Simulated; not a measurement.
Harmonic frequencies (cm⁻¹) at PBE0-D4/def2-TZVP from the program: 135, 166, 359, 465, 527, 660, 738, 751, 876, 945, 1134, 1218, 1517, 1774, 2265, 2271, 3001, 3087.

Each molecule was computed in one conformer, which needn't be the lowest.

Problem. Which molecule is it?
A. `Cl[SiH]1CN1`
B. `[SiH3]/N=C/Cl`
C. `C=N[SiH2]Cl`
D. `BOB(F)S`

Solution. C.

Wall-clock times of runs on species here: PBE0-D4/def2-TZVP vibrational analysis (4 runs), 90 s to 2.3 min each. They ran on 2 threads of various Arm Neoverse and Intel Xeon processors. Shared hosts; development build.
